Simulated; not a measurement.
Results at the PBE0-D4/def2-TZVP geometry: ideal-gas entropy at 298 K and 1 bar (rigid rotor, harmonic PBE0-D4/def2-TZVP) 277 J/(mol·K); size of the dipole moment (PBE/def2-TZVPP) 1.44 D; zero-point energy (PBE0-D4/def2-TZVP) 29.7 kJ/mol.

(1) Which molecule gave them?
A. `[SH][Al][SH]`•
B. `[O][AlH][F]`•
C. `C#C[SiH]Cl`•
D. `[O][GeH2][Cl]`•

## Answers

(1) B. The others give `C#C[SiH]Cl`•: 315, 1.39, 74.9; `[SH][Al][SH]`•: 319, 1.13, 48.6; `[O][GeH2][Cl]`•: 303, 2.23, 49.3.

Wall-clock times of runs on species here: PBE0-D4/def2-TZVP vibrational analysis (4 runs), 32 s to 2.8 min each. They ran on 2 threads (processor not recorded). Development build of the program.
